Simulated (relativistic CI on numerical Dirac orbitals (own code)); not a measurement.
Sg²⁴⁺: q coefficients and field-shift factors

Calculated at this level of theory: Dirac-Coulomb-Breit CI, KLI orbitals optimised for each configuration, derivatives by finite differences, unscaled Slater integrals, QED left out (own radial code, finite nucleus).

Configuration list (outside the closed core [Xe] 4f14 5d10): 5f2 6s2, 5f4, 5f3 6s, 5f2 6s 6p, 6s2 6p2, 5f 6s2 6p, 5f3 6p, 5f 6s 6p2. Levels of other configurations are missing.

With x = (α/α₀)² − 1 an excitation energy changes as ω = ω₀ + qx; K = 2q/ω₀ is the relative enhancement. Terms are leading LS components, so labels can repeat. The field-shift factor is F = δν/δ⟨r²⟩ for the transition from the lowest level.

Lowest level 5f2 6s2 3H_4.

```csv
Level,ω₀ (cm⁻¹),q (cm⁻¹),K,F (GHz/fm²)
5f2 6s2 3F_2,14805.9,-133.8,-0.0181,3.42
5f3 6s 5I°_4,27900.6,986300,70.7,-5360
5f3 6s 5I°_5,39122.7,993400,50.8,-5390
5f2 6s2 3H_5,40895.5,36120,1.77,18.6
5f2 6s2 1G_4,48964.1,32950,1.35,24.3
5f2 6s2 3F_3,49764.5,35780,1.44,17.4
5f2 6s2 3P_0,55111.5,15260,0.554,-65.5
5f3 6s 5F°_1,56288.8,984900,35,-5360
5f3 6s 5F°_2,61081.7,986100,32.3,-5370
5f2 6s2 3H_6,66276.5,46010,1.39,17.9
5f3 6s 5I°_6,68125.1,1.023e+06,30,-5350
5f3 6s 5G°_2,70937.4,988200,27.9,-5360
5f2 6s2 3P_2,71925.3,36420,1.01,8.89
```

At this charge transitions that keep the count of f electrons are usually good to a few per cent. Terms inside the open d or f shell come out 10 to 20 % too wide with unscaled integrals. Levels that differ in their count of f electrons can be misplaced by several ten thousand cm⁻¹, since the correlation energy of f electrons is missing or only estimated; rates across such gaps can be off by orders of magnitude.
